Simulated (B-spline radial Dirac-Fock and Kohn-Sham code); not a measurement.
## The No atom: differential elastic cross section for positrons at 89.5 keV

These are calculated numbers from a radial atomic solver; the model is relativistic (Dirac) partial waves in the static field of the Dirac-Fock atom, without polarisation or absorption potentials.

Input of the calculation (task.json; shells as n, l, electrons):

```json
{"items": [{
  "Z": 102,
  "q": 0,
  "cfg": [[1, 0, 2], [2, 0, 2], [2, 1, 6], [3, 0, 2], [3, 1, 6], [3, 2, 10], [4, 0, 2], [4, 1, 6], [4, 2, 10], [4, 3, 14], [5, 0, 2], [5, 1, 6], [5, 2, 10], [5, 3, 14], [6, 0, 2], [6, 1, 6], [7, 0, 2]],
  "A": 259,
  "rrms": 5.8989,
  "do": "elastic",
  "energies": [[89500.0, 1]],
  "theta": [0, 0.5, 1, 2, 4, 8, 12, 16, 24, 32, 45, 60, 75, 90, 105, 120, 135, 150, 165, 180]
}]}
```

Command: `python xray2_run.py task.json out`

```tsv
θ (°)	dσ/dΩ (a₀²/sr)	Sherman function
0	941	0.000
0.5	494	0.000
1	208	0.000
2	54.5	0.000
4	7.57	0.000
8	0.833	0.001
12	0.215	0.001
16	0.0822	0.002
24	0.0197	0.003
32	0.00696	0.005
45	0.00203	0.008
60	0.000722	0.011
75	0.000331	0.014
90	0.000182	0.015
105	0.000114	0.015
120	7.98e-05	0.014
135	6.13e-05	0.012
150	5.11e-05	0.008
165	4.59e-05	0.004
180	4.43e-05	0.000
```

The total elastic cross section is 1.09 a₀², the first transport cross section 0.00589 a₀² and the second, weighted with (3/2) sin²θ, 0.0144 a₀². The mean deflection is ⟨1 − cos θ⟩ = 0.00541, and 0.052 % of the collisions scatter beyond 90°.

Phase shifts modulo π (rad) for κ = −1 to −5: -0.941, -0.081, 0.438, 0.797, 1.068.
